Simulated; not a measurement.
Valence configurations of Np+ (all share [Rn]). All-electron calculation, scalar-relativistic Kohn-Sham, r2SCAN, spin-polarised, spherical densities, finite nucleus; open shells are filled with parallel spins first (spin-orbit coupling, left out, can overturn this in heavy ions); meta-GGA in the generalised Kohn-Sham scheme; Fermi nuclear charge, rms radius 5.7436 fm. Program: a radial shooting solver on a logarithmic mesh with Libxc functionals. Energies are relative to 5f4 6d1 7s1; eigenvalues in eV for spin up.

valence	E (eV)	moment (Bohr magnetons)	e(5f)	e(6d)	e(7p)	e(7s)
5f5 6d1	-0.003	6	-7.101	-6.456	-	-
5f4 6d1 7s1	0.000	6	-11.284	-8.487	-	-10.132
5f4 7s2	0.024	4	-12.767	-	-	-10.281
5f4 6d0.5 7s1.5	0.267	5	-12.065	-8.786	-	-10.251
5f4 6d2	1.520	6	-9.952	-7.605	-	-
5f3.5 6d1 7s1.5	2.176	5	-13.713	-9.454	-	-10.645
5f3.5 6d1 7s1 7p0.5	3.412	6	-14.298	-10.016	-6.466	-11.262
5f3 6d1 7s2	4.836	4	-16.183	-10.413	-	-11.053
5f3.5 6d1 7s0.5 7p1	5.763	6	-14.975	-10.452	-6.851	-11.483
5f3 7s2 7p1	9.316	4	-19.071	-	-7.515	-12.512

NIST lists [Rn] 5f4 6d1 7s1 as the ground configuration; this level of theory puts 5f5 6d1 lower, by 0.003 eV. The energies are those of spherical high-spin densities, not of single terms.

Timing: 10 timed runs behind this took 0.26 to 0.31 s of wall time each (median 0.27 s), on one thread (processor not recorded).
